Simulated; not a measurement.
Final energies of OsH5 in kcal/mol relative to the state "doublet", each level at its own relaxed geometry (unnamed code in def2-TZVP with def2 ECPs; no orbitals frozen; the program runs unrestricted). An optimiser finds the nearest stationary point, so a lower structure may exist.

The multiplicity alone is fixed; the levels may sit in different spatial states of the open shells.

CCSD(T) started from a stationary point reached with PBE0/def2-TZVP with def2 ECPs, and so inherits that basin.

The structure taken as zero, at CCSD(T)/def2-TZVP with def2 ECPs:

```xyz
6

Os    -0.3097    -0.1674     0.2546
H      0.5295    -0.1697     1.6843
H      1.1315     0.4610     0.1366
H      0.0669     0.7798    -0.9481
H     -1.6293     0.4758    -0.5157
H      0.2112    -1.3795    -0.6117
```
Charge 0, spin multiplicity 2.

```json
[
 {"state": "doublet", "ends at CCSD(T) as": "bonds of the start, five-coordinate with largest angles of 144° and 123° (Cs)", "PBE": "0.0", "r2SCAN": "0.0", "B3LYP (VWN5)": "0.0", "PBE0": "0.0", "CCSD(T)": "0.0"},
 {"state": "quartet", "ends at CCSD(T) as": "bonds of the start, five-coordinate with largest angles of 141° and 137° (Cs)", "PBE": "23.0", "r2SCAN": "18.5", "B3LYP (VWN5)": "21.1", "PBE0": "20.0", "CCSD(T)": "18.5"}
]
```

Frozen orbitals beyond the core potentials: 0. Spin–orbit coupling is left out, which matters for heavy atoms.
